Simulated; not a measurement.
`CC[N](C)[GaH2]` → `[CH2]` (triplet) + `C[N](C)[GaH2]` at 298.15 K and 1 bar (formal loss of a carbene).

Program: an electronic-structure code. Geometries: PBE0-D4/def2-TZVP. ΔE: electronic, gas phase. CBS: MP2 limit from def2 TZ/QZ plus the TZ coupled-cluster correction, frozen cores. This one scheme is used for every species. Triplets are unrestricted, without spin–orbit coupling. For Ga outer-core shells are correlated without core-valence functions, which leaves a few kJ/mol of doubt a bond. Scalar relativity is left out up to krypton. One conformer a species, not always the lowest.

```tsv
species	CCSD(T)/CBS energy (Eh)	H − E (kJ/mol)	S (J/(mol·K))
`CC[N](C)[GaH2]`	-2098.81409	349.0	357.1
`[CH2]` (triplet)	-39.09499	55.4	195.3
`C[N](C)[GaH2]`	-2059.55128	270.6	323.7
```

H − E and S are ideal-gas, rigid-rotor, harmonic terms from PBE0-D4/def2-TZVP, for one conformer and one mirror image of each species, with the whole ground term of open shells counted as degenerate. 1 Eh = 2625.50 kJ/mol, R = 8.31446 J/(mol·K).

Task: By hand: ΔE, ΔH, ΔS and ΔG.

Result: ΔE = (-39.09499) + (-2059.55128) − (-2098.81409) = 0.16782 Eh = 440.6 kJ/mol. Δ(H − E) = 55.4 + 270.6 − 349.0 = -23.0, so ΔH = 417.6 kJ/mol. ΔS = 195.3 + 323.7 − 357.1 = 161.9 J/(mol·K). ΔG = 417.6 − 298.15 × (161.9)/1000 = 369.3 kJ/mol.

Task: By hand: the equilibrium constant, and the temperature at which ΔG would vanish if ΔH and ΔS stayed fixed.

Result: log₁₀ K = −ΔG/(RT ln 10) = -64.7. ΔG = 0 at ΔH/ΔS = 2579 K, far beyond where these terms or the molecules hold.

The number of gas molecules changes by +1, which sets the sign of ΔS. A doubt of 5 kJ/mol in ΔE shifts log₁₀ K by 0.9 here. Other conformers and mirror images would add mixing entropy, several J/(mol·K) or more a flexible species. A triplet takes part, so the spin changes. These are equilibria of isolated gas molecules and say nothing of rates. Largest T1 diagnostic: 0.015 (customary marks: 0.02 for closed shells, 0.045 for open ones).

Wall-clock times of runs on species here (3 to 15 atoms): PBE0-D4/def2-TZVP relaxation (3 runs), 2.4 to 25 s each; PBE0-D4/def2-TZVP vibrational analysis (3 runs), 1.9 s to 3.1 min each. They ran on 2 to 4 threads of various AMD EPYC, Arm Neoverse and Intel Xeon processors. The hosts were shared, and the program was a development build.
